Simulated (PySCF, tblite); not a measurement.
Isomers of C7H7FN2, one GFN2-xTB conformer each. Single-point energies are computed at PBE0/pcSseg-1 (PySCF, gas phase, no added dispersion term), electronic only.

Question: Rank them by PBE0/pcSseg-1 energy, lowest first (kcal/mol).
A. `[CH2:1]=[CH:2][c:3]1[cH:4][n:5][n:6][c:7]([CH3:8])[c:9]1[F:10]` with C1–C2–C3–C4 -18°
B. `C#CC1=C(F)N(C)N=C1C`
C. `[CH:1]#[C:2][c:3]1[cH:4][c:5]([F:6])[n:7][n:8]1[CH2:9][CH3:10]` with N7–N8–C9–C10 89°
D. `[F:1][c:2]1[cH:3][n:4][n:5][c:6]([CH:7]2[CH2:8][CH2:9]2)[cH:10]1` with N5–C6–C7–C8 33°
E. `[H]/[N:1]=[CH:2]/[C@@H:3]([F:4])[c:5]1[cH:6][cH:7][cH:8][n:9][cH:10]1` with N1–C2–C3–F4 154°, C2–C3–C5–C6 -112°

Answer: E (0.0), A (18.0), D (22.7), B (35.2), C (35.3).

As drawn, the lowest has a C=N bond and an N–H bond, which the highest lacks; the highest has a C≡C bond and an N–N linkage, which the lowest lacks. Neighbours under 2.5 kcal/mol apart (C#Cc1c(C)nn(C)c1F and C#Cc1cc(F)nn1CC) can change places with a better method, another conformer or zero-point energy. GFN2-xTB itself gives, in the same order: 0.0, 3.5, 1.2, 8.5, 7.7. Both levels put the same isomer lowest; measured from each level's own lowest isomer, the values differ by up to 27.6 kcal/mol (C#Cc1cc(F)nn1CC: 7.7 against 35.3).

Which frontier levels, dipoles and rotational constants go with these structures?

```csv
SMILES,"HOMO (eV, PBE0/pcSseg-1)",LUMO (eV),dipole (D),"A, B, C (MHz)"
[H]/N=C/[C@@H](F)c1cccnc1,-7.42,-1.08,2.31,"2462, 1017, 771.9"
C=Cc1cnnc(C)c1F,-6.80,-1.98,3.33,"2341, 1148, 776.9"
Fc1cnnc(C2CC2)c1,-6.85,-1.41,2.91,"3441, 848.9, 718.9"
C#Cc1c(C)nn(C)c1F,-6.69,0.01,1.30,"1977, 1227, 764.4"
C#Cc1cc(F)nn1CC,-7.06,-0.93,3.61,"2013, 1085, 747.5"
```

What happens when harmonic zero-point energies from GFN2-xTB frequencies are added?

```json
{"SMILES": "[H]/N=C/[C@@H](F)c1cccnc1", "ZPE (kcal/mol)": "78.9", "electronic (kcal/mol)": "0.0", "with ZPE (kcal/mol)": "0.0"}
{"SMILES": "C=Cc1cnnc(C)c1F", "ZPE (kcal/mol)": "78.2", "electronic (kcal/mol)": "18.0", "with ZPE (kcal/mol)": "17.3"}
{"SMILES": "Fc1cnnc(C2CC2)c1", "ZPE (kcal/mol)": "79.6", "electronic (kcal/mol)": "22.7", "with ZPE (kcal/mol)": "23.5"}
{"SMILES": "C#Cc1c(C)nn(C)c1F", "ZPE (kcal/mol)": "77.8", "electronic (kcal/mol)": "35.2", "with ZPE (kcal/mol)": "34.1"}
{"SMILES": "C#Cc1cc(F)nn1CC", "ZPE (kcal/mol)": "78.7", "electronic (kcal/mol)": "35.3", "with ZPE (kcal/mol)": "35.2"}
```

The zero-point energies span 1.8 kcal/mol. The order is unchanged.

Wall times with 17 atoms in the input, where recorded: PBE0/pcSseg-1 NMR shielding in PySCF (5 runs), 41 s to 2.2 min each. They ran on one thread of Arm Neoverse V1 or Intel Xeon at 2.5 GHz (where recorded). Each time covers all that its run computed. Some hosts were shared with other jobs, which can slow a run.
